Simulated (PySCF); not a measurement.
Species: C8H9 (doublet state).
SMILES with atom numbers: `[CH2:1]=[C:2]1[C:3]=[CH:4][CH2:5][C:6](=[CH2:7])[CH2:8]1` (hydrogens: H9, H10 on C1; H11 on C4; H12, H13 on C5; H14, H15 on C7; H16, H17 on C8)

Computed with UKS B3LYP, pcH-1 on C H, non-relativistic, mean-field spin-orbit, GIAO in PySCF 2.14.0. Isolated species at its GFN2-xTB geometry (one conformer only). A GFN2-xTB geometry isn't a minimum of the functional, and hyperfine couplings can be far from their values at a DFT geometry. No stability test was run, so a lower SCF solution isn't excluded.

Principal values of hyperfine tensors in MHz (contact and dipolar terms together), for some of the nuclei:

```
atom  isotope      A1      A2      A3
  C3      13C  258.12  278.71  466.96
  C5      13C   50.59   51.62   73.31
  C8      13C   23.96   24.51   39.06
  C1      13C   14.85   18.59   44.24
  C2      13C   -1.95   13.21   29.46
 H17       1H    9.40   12.28   16.90
  H9       1H  -15.96  -12.22   -2.93
 H12       1H  -13.18  -10.62   -4.39
```

**Question.** Give the isotropic coupling of each nucleus in MHz and in mT (g = 2.0022), and the anisotropic part.

**Answer.** a_iso = (A1 + A2 + A3)/3, Ti = Ai − a_iso; 1 mT corresponds to 28.024 MHz.

```
atom  a_iso (MHz)  a_iso (mT)      T1      T2      T3
  C3       334.60      11.940  -76.48  -55.88  132.36
  C5        58.51       2.088   -7.91   -6.89   14.80
  C8        29.18       1.041   -5.22   -4.67    9.88
  C1        25.90       0.924  -11.04   -7.30   18.34
  C2        13.57       0.484  -15.52   -0.36   15.88
 H17        12.86       0.459   -3.46   -0.58    4.04
  H9       -10.37      -0.370   -5.59   -1.85    7.44
 H12        -9.40      -0.335   -3.78   -1.22    5.00
```

**Question.** What spin density at the nucleus of C5 lies behind its contact coupling (g_N = 1.40482)?

**Answer.** a_FC = 800.24 MHz bohr³ × g_N × ρ(0)/(2S). With a_FC = 58.51 MHz and 2S = 1, ρ(0) = 0.05204 bohr⁻³.

**Question.** H11 (1H, g_N = 5.58569) isn't in the table. Its spin density at the nucleus is 0.0175 bohr⁻³. What is its contact coupling?

**Answer.** By the same relation, a_FC = 78.2 MHz. Its full tensor has the principal values 72.11, 73.06, 89.54 MHz.

**Question.** Name the largest traceless tensor T of the table and describe it.

**Answer.** C3: -76.5, -55.9, 132.4 MHz, rhombic: the two smaller values differ by 16 % of the largest.

**Question.** What first-order splitting does C3 cause when the field lies along A1, A2 or A3 of its tensor (g taken as isotropic, no quadrupole term)?

**Answer.** 2 lines (I = 1/2), spaced by |A_i|/(g × 13.996): 9.21, 9.95, 16.66 mT along the axes of A1, A2 and A3.

Hardware: Arm Neoverse V2, one thread, no GPU (shared host). Cost: 91 s (with the writing of density and orbital grids), 0.97 GiB resident at most.
